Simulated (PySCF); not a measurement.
# Name the molecule from its bond curve

A diatomic of charge 0 contains Ac. Its quintet curve at B2PLYP in a double-zeta basis (spin-free X2C with a Gaussian nucleus, PySCF), in eV from the separated fragments:

R (Å), E (eV) and a bar:
```
    2.111     -1.011 ##########################
    2.209     -1.507 ############
    2.308     -1.793 ####
    2.381     -1.901 #
    2.455     -1.937 
    2.529     -1.916 #
    2.627     -1.819 ###
    2.750     -1.619 #########
    2.897     -1.311 #################
    3.093     -0.860 ##############################
```

The fit gives ωe = 517 cm⁻¹ and the rotational constant Bₑ = 0.2650 cm⁻¹.

Which atom is the partner?

The minimum lies at 2.462 Å, so the reduced mass is 16.8576 u Å² cm⁻¹/(Bₑ·Re²) = 10.49 u. With Ac at 227.03 u the partner weighs about 11.0 u: B. The molecule is AcB.

Correlated steps freeze 35 core orbitals. These are scalar-relativistic numbers at best; spin–orbit coupling would shift them, the dissociation energy most. B2PLYP dipoles, levels and charges come from its SCF part alone. The state is the lowest single determinant that the PBE0 search found; with open d or f shells the true ground state can be another one.
